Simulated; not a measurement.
Mean bond length (Å) of eight molecules of H, C, N, O, S and their like: PBE-D3(BJ) beside B3LYP-D3(BJ), computed with an electronic-structure code for isolated molecules in the bases named; differences from unrounded values. The eight are the first of their class met in an unordered collection, after screening for sound electronic states; none was chosen by its value. Each level has its own optimised geometry.

```tsv
molecule	basis	B3LYP-D3(BJ)	PBE-D3(BJ)	difference
methylselanylethene (C3H6Se), SMILES C=C[Se]C	def2-SVP	1.309	1.315	0.006
C4H9N, SMILES C=CN(C)C	def2-SVP	1.194	1.201	0.007
C5H6Se, SMILES C=CC1=C[Se]C1	def2-SVP	1.347	[?]	[?]
2-methylprop-2-en-1-amine (C4H9N), SMILES C=C(C)CN	def2-SVP	1.198	1.204	0.007
C₆H₆O, SMILES C=C=C1C=COC1	def2-SVP	1.257	[?]	[?]
(2S)-2-methylthietane (C4H8S), SMILES S1[C@H](CC1)C	def2-SVP	1.318	1.324	0.006
C3H8O, SMILES CCOC	def2-SVP	1.198	1.205	0.007
3-methylidenefuran (C5H6O), SMILES O1CC(=C)C=C1	def2-SVP	1.253	[?]	[?]
```

### Question
Fill in the missing entries. (An estimate is asked for; the answer gives what the named calculation found.)

### Answer

- C5H6Se, SMILES C=CC1=C[Se]C1, PBE-D3(BJ): 1.352
- C5H6Se, SMILES C=CC1=C[Se]C1, difference: 0.005
- 3-methylidenefuran (C5H6O), SMILES O1CC(=C)C=C1, PBE-D3(BJ): 1.260
- 3-methylidenefuran (C5H6O), SMILES O1CC(=C)C=C1, difference: 0.007
- C₆H₆O, SMILES C=C=C1C=COC1, PBE-D3(BJ): 1.264
- C₆H₆O, SMILES C=C=C1C=COC1, difference: 0.007

PBE-D3(BJ) lies below B3LYP-D3(BJ) in 0 and above it in 8 of the eight; the mean signed difference is 0.007 and the largest 0.007 Å.
